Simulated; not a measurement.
A set of 12 reactions (substitution), with CCSD(T)/CBS values in kJ/mol:

```
                                                                                       reaction     ΔE
                                                           `BC(=O)OC` + NH₃ → `BC(N)=O` + CH₃OH    3.0
                               `CC(C)(C)[CH2][Ga]([F])[F]` + H₂S → `CC(C)(C)CS` + `[F][GaH][F]`   55.4
      `C#[C][Ge]([F])([F])[O]C` + `[NH2][SnH2][OH]` → `C#C[O][SnH2][NH2]` + `C[O][GeH]([F])[F]`   73.7
                                                         `CSC(O)S` + CH₃NH₂ → `CNC(O)S` + CH₃SH   -4.0
                                         `CC(F)(F)CF` + `[OH][InH2]` → `C[O][InH2]` + `FCC(F)F`   92.4
                                          `CC[SiH2]C#N` + `N[SiH3]` → `CCN[SiH3]` + `N#C[SiH3]`   71.5
                                                  `CCOC(=O)OC` + `CCCO` → `CCCOC(=O)OC` + `CCO`    0.2
               `C[SiH](Cl)[NH][AlH2]` + `CN[SiH](N)F` → `CN(C)[SiH](N)F` + `[AlH2][NH][SiH2]Cl`   79.0
                                      `CC1(F)BO1` + `OB(F)O[SiH3]` → `COB(F)O[SiH3]` + `FC1BO1`   81.3
`C[SiH](N)[SeH]` + `[OH][Ge]([OH])([SiH3])[Cl]` → `C[O][Ge]([OH])([SiH3])[Cl]` + `N[SiH2][SeH]`  103.0
                                                          `CC[Se]C` + `OBF` → `COBF` + `C[Se]C`   57.1
                                                           `BBCC` + `B[SeH]` → `B[Se]CC` + `BB`   31.2
```

Gas-phase electronic energies from the program, PBE0-D4/def2-TZVP geometries. CCSD(T)/CBS adds triple-zeta CCSD(T) − MP2 to the extrapolated MP2 energy (def2 sets, frozen cores). This one scheme is used for every species. Functionals use def2-TZVPP. B3LYP here is the variant with VWN-RPA as its local correlation; programs differ in this. Elements past krypton have def2 core potentials. For Ga, Ge, In, Se, Sn outer-core shells are correlated without core-valence functions, which leaves a few kJ/mol of doubt a bond. Scalar relativity is left out up to krypton. Each species was taken in one conformer, which may not be the lowest. Close contacts that the SMILES don't draw, and that count in the energies: O···B 1.68 Å in `BC(N)=O`.

Problem. Give the mean, mean absolute and largest difference (level minus CCSD(T)/CBS, kJ/mol) for: PBE-D4, ωB97X-V, ωB97M-V, B2PLYP, PBE, r2SCAN, B3LYP, MP2/def2-TZVPP, SCS-MP2/def2-TZVPP, CCSD/def2-TZVPP, HF/def2-QZVPP, SCS-MP2/def2-QZVPP, MP2/CBS(def2), CCSD/CBS(def2). (An estimate is asked.)

Solution. The program gave:
```json
{"level": "PBE-D4", "mean": "-5.9", "mean absolute": "6.8", "largest": "-31.2"}
{"level": "ωB97X-V", "mean": "-5.4", "mean absolute": "6.0", "largest": "-18.4"}
{"level": "ωB97M-V", "mean": "-3.1", "mean absolute": "4.1", "largest": "-14.8"}
{"level": "B2PLYP", "mean": "-4.2", "mean absolute": "4.5", "largest": "-12.5"}
{"level": "PBE", "mean": "-6.5", "mean absolute": "7.4", "largest": "-30.9"}
{"level": "r2SCAN", "mean": "-3.1", "mean absolute": "4.6", "largest": "-23.1"}
{"level": "B3LYP", "mean": "-6.9", "mean absolute": "7.8", "largest": "-23.2"}
{"level": "MP2/def2-TZVPP", "mean": "0.2", "mean absolute": "2.6", "largest": "-6.1"}
{"level": "SCS-MP2/def2-TZVPP", "mean": "-2.8", "mean absolute": "3.1", "largest": "-6.1"}
{"level": "CCSD/def2-TZVPP", "mean": "-2.4", "mean absolute": "2.9", "largest": "-8.1"}
{"level": "HF/def2-QZVPP", "mean": "-7.3", "mean absolute": "11.2", "largest": "17.9"}
{"level": "SCS-MP2/def2-QZVPP", "mean": "-1.5", "mean absolute": "2.0", "largest": "-6.1"}
{"level": "MP2/CBS(def2)", "mean": "2.4", "mean absolute": "4.2", "largest": "7.5"}
{"level": "CCSD/CBS(def2)", "mean": "-0.2", "mean absolute": "0.9", "largest": "-2.3"}
```

The largest T1 diagnostic in the set is 0.018, for `BC(=O)OC` (customary mark 0.02).

CCSD(T)/CBS is a level of theory with its own doubt, and the functionals carry their triple-zeta basis error, so these figures describe this set and don't rank the functionals.

Wall times of runs on species here (3 to 19 atoms): PBE-D4/def2-TZVPP single point (48 runs), 0.2 to 10 s each on 2 to 4 threads, plus one NVIDIA H100 GPU for 7 of the runs; B97M-V/def2-TZVPP single point (40 runs), 0.55 to 21 s each on 2 to 4 threads, plus one NVIDIA H100 GPU for 4 of the runs; wB97M-V/def2-TZVPP single point (48 runs), 0.7 to 25 s each on 2 to 4 threads, plus one NVIDIA H100 GPU for 7 of the runs; PBE0-D4/def2-TZVP relaxation (48 runs), 0.6 s to 1.9 min each on 2 to 4 threads, plus one NVIDIA H100 GPU for 7 of the runs; CCSD(T)/def2-TZVPP single point (48 runs), 0.3 s to 5.6 min each on 2 to 4 threads, plus one NVIDIA H100 GPU for 7 of the runs; PBE0-D4/def2-TZVP vibrational analysis (37 runs), 2.9 s to 5 min each on 2 to 4 threads, plus one NVIDIA H100 GPU for one of the runs. They ran on various AMD EPYC, Arm Neoverse and Intel Xeon processors (where recorded). Some hosts and some GPUs were shared, and the program was a development build.
